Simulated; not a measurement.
PBE against PBE0 for W(O)2Cl. Each level is taken at its own relaxed geometries (where no basis is named, def2-TZVP with def2 ECPs; DFT functionals carry a dispersion term only where D3 is named).

The structure compared is the lowest at PBE0 among those that both levels reach and that pass the checks made (modes over 15 cm⁻¹, clear bonding, no singlet with degenerate open orbitals and, where defined, T1 under 0.022 for singlets or 0.03 for open shells and <S²> within 0.1 of the pure value). Its geometry at PBE0:

```xyz
4

W      0.1423     0.1164     0.2119
O      1.5917    -0.5765    -0.3396
O     -0.6200    -0.9115     1.3289
Cl    -1.1140     1.3716    -1.2012
```
Charge 0, spin multiplicity 2.

| quantity | PBE | r2SCAN | B3LYP (VWN5) | PBE0 |
|---|---|---|---|---|
| mean Cl–W bond of the doublet (Å) | (withheld) | 2.273 | 2.289 | 2.270 |
| mean O–W bond of the doublet (Å) | (withheld) | 1.709 | 1.711 | 1.699 |
| highest mode of the doublet (cm⁻¹) | (withheld) | 1034 | 1032 | 1059 |
| harmonic zero-point energy of the doublet (kcal/mol) | (withheld) | 4.33 | 4.27 | 4.39 |

Question: Estimate the withheld PBE values from the levels shown.

Answer: 
- mean Cl–W bond of the doublet (Å), PBE: 2.279
- mean O–W bond of the doublet (Å), PBE: 1.718
- highest mode of the doublet (cm⁻¹), PBE: 1000
- harmonic zero-point energy of the doublet (kcal/mol), PBE: 4.22

PBE − PBE0: mean Cl–W bond of the doublet (Å) +0.009; mean O–W bond of the doublet (Å) +0.020; highest mode of the doublet (cm⁻¹) -59; harmonic zero-point energy of the doublet (kcal/mol) -0.17.

Open shells are unrestricted. Only some starts were tried; other isomers or loose complexes may lie lower. Multiplicity 4 is left out (unconverged or unlike at the two levels, or too high above the lowest end found). Modes are matched by rank, not by symmetry. The multiplicity alone is fixed; the levels may sit in different spatial states. 

PBE0 is itself an approximate functional, so these are differences between two approximations. Differences are taken before rounding.
Like structures have the same bonds, angles within 12° and torsions within 30°; open shells and d-metal species must also agree within 0.045 Å and 12 % in the top mode, and such a diatomic may not be both longer by over 0.015 Å and stiffer by over 3 % at one level, to screen out the grossest mismatches of electronic state.
Spin–orbit coupling is left out, which matters for heavy atoms.
Bonds are judged by distance (1.2 times the sum of covalent radii, 1.32 for bridging hydrogen, 1.5 where pieces are held stiffly; atoms across a flat four-ring of two O, N, S or halogen bridges, and doubly bridged s-block atoms, are not joined).
